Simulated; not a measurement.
Several settings on one geometry of CH7B3O (relaxed from a model of B3H7(CO), whose bonding it doesn't keep) (that of the charge 0 singlet, PBE0-D4/def2-SVP). The program on 4 threads of Arm Neoverse V2 on a shared host; times are rough.

```xyz
12

B    -0.648   -0.679    0.718
B    -0.641    0.983    0.133
H    -1.002    0.462    1.298
B     0.309   -0.284   -0.801
C     1.777   -0.140   -0.393
O     2.858   -0.031   -0.090
H     0.148   -1.451   -1.105
H    -1.643   -1.323    0.493
H     0.154   -1.128    1.509
H    -1.630    1.352   -0.450
H     0.167    1.822    0.471
H     0.152    0.416   -1.782
```

Totals from different functionals, basis sets or treatments of relativity can't be compared as stabilities.

Task: Give the basis size and estimate the energy, ⟨S²⟩ and time of these runs.

```csv
run,method,charge,state,further keys
1,RKS ωB97M-V/def2-SVPD,0,singlet,scf: {lower_state_search: light}
2,RKS revPBE-D3(BJ)/def2-mTZVP,0,singlet,nuclear_model: gaussian; pseudopotentials: {relativity: none}; scf: {omitted_lower_state_checks: [starts]}
3,RKS BHLYP-D3(BJ)/def2-mTZVP,0,singlet,accuracy: high; scf: {omitted_lower_state_checks: [starts]}
```

Result: 
```tsv
run	functions	energy (Eh)	⟨S²⟩	wall time
1	159	-191.8156	–	6 s
2	121	-192.0841	–	0.95 s
3	121	-192.0054	–	3.6 s
```
